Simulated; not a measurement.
A set of 12 reactions (redistribution), with CCSD(T)/CBS values in kJ/mol:

```csv
reaction,ΔE
`[NH2][Al]([NH2])[NH2]` + `[SiH3][O][Zn][O][SiH3]` → `[NH2][Al]([NH2])[O][SiH3]` + `[NH2][Zn][O][SiH3]`,-38.6
`[CH3][AlH][SnH2][SiH3]` + `N#CBF` → `F[BH][SnH2][SiH3]` + `[CH3][AlH][C]#N`,26.4
`[OH][SnH2][SeH]` + `BC(=C)C` → `[BH2][SnH2][OH]` + `C=C(C)[SeH]`,157.1
`O[SiH](O)O` + `[OH][GeH2][NH][SiH3]` → `[OH][GeH2][NH][SiH](O)O` + `O[SiH3]`,-2.8
`[CH3][AlH][SnH2][SiH3]` + `F[BH][AlH][F]` → `[CH3][AlH][AlH][F]` + `F[BH][SnH2][SiH3]`,20.9
`O[Si@@H](F)N[Si@@H](O)F` + `FC#C[TeH]` → `O[SiH](F)N[Si](O)(F)F` + `C#C[TeH]`,-303.5
`C[S][AlH][F]` + `CNBS` → `C[NH][AlH][F]` + `CSBS`,54.9
`CS[SiH]` + `COCS[SiH3]` → `CO[SiH]` + `CSCS[SiH3]`,-36.3
`F[Si]1([SiH3])[CH2][AlH]1` + `C#[C][GeH2][F]` → `F[Si]1(F)[CH2][AlH]1` + `C#[C][GeH2][SiH3]`,-102.4
`CCOB(C)Cl` + `BCCB` → `CCOBCl` + `BCC(B)C`,51.6
`N[SiH2]C(F)[TeH]` + `CB1N[SiH2]1` → `[TeH]B1N[SiH2]1` + `CC(F)[SiH2]N`,-40.8
`[CH3][SnH2]/[CH]=C\F` + `O=[CH][AlH][OH]` → `[CH3][SnH2][CH]=O` + `[OH][AlH]/[CH]=C/F`,-23.0
```

Program: an electronic-structure code. Geometries: PBE0-D4/def2-TZVP. ΔE: electronic, gas phase. CBS: MP2 limit from def2 TZ/QZ plus the TZ coupled-cluster correction, frozen cores. This one scheme is used for every species. Double bonds are as drawn, so ΔE can hold a change between cis and trans. DFT in def2-TZVPP. B3LYP here is the variant with VWN-RPA as its local correlation; programs differ in this. Elements past krypton have def2 core potentials. For Ge, Se, Sn, Te outer-core shells are correlated without core-valence functions, which leaves a few kJ/mol of doubt a bond. Scalar relativity is left out up to krypton. Each species was taken in one conformer, which may not be the lowest.

(1) Give the mean, mean absolute and largest difference (level minus CCSD(T)/CBS, kJ/mol) for: PBE-D4, r2SCAN-D4, PBE0-D4, B3LYP-D4, ωB97X-V, ωB97M-V, PBE, B3LYP, HF/def2-TZVPP, SCS-MP2/def2-TZVPP, HF/def2-QZVPP, MP2/def2-QZVPP, SCS-MP2/def2-QZVPP, MP2/CBS(def2). (Best estimate.)

The largest T1 diagnostic in the set is 0.016, for `CS[SiH]` (customary mark 0.02).

CCSD(T)/CBS is a level of theory with its own doubt, and the functionals carry their triple-zeta basis error, so these figures describe this set and don't rank the functionals.

Results:

(1) The program gave:
```tsv
level	mean	mean absolute	largest
PBE-D4	4.5	9.2	37.0
r2SCAN-D4	1.8	5.8	14.5
PBE0-D4	3.5	6.1	25.5
B3LYP-D4	1.9	4.4	17.6
ωB97X-V	1.2	3.9	20.3
ωB97M-V	1.2	3.2	13.9
PBE	4.7	9.3	38.8
B3LYP	2.4	5.1	20.5
HF/def2-TZVPP	1.5	5.2	-14.3
SCS-MP2/def2-TZVPP	-1.6	3.2	-7.0
HF/def2-QZVPP	1.3	5.4	14.6
MP2/def2-QZVPP	-1.5	2.1	-5.7
SCS-MP2/def2-QZVPP	-1.1	2.3	-6.2
MP2/CBS(def2)	-1.1	2.6	-7.1
```

Wall times of runs on species here (5 to 15 atoms): PBE-D4/def2-TZVPP single point (46 runs), 1.1 to 15 s each on 2 to 4 threads, plus one NVIDIA H100 GPU for 5 of the runs; CCSD(T)/def2-QZVPP single point (3 runs), 5.5 to 7 s each on one NVIDIA H100 GPU, with 2 threads; wB97M-V/def2-TZVPP single point (46 runs), 3.6 to 29 s each on 2 to 4 threads, plus one NVIDIA H100 GPU for 5 of the runs; PBE0-D4/def2-TZVP vibrational analysis (31 runs), 22 s to 5.4 min each on 2 to 4 threads, plus one NVIDIA H100 GPU for one of the runs. They ran on various AMD EPYC, Arm Neoverse and Intel Xeon processors (where recorded). Some hosts and some GPUs were shared, so the times are rough. The program was a development build.
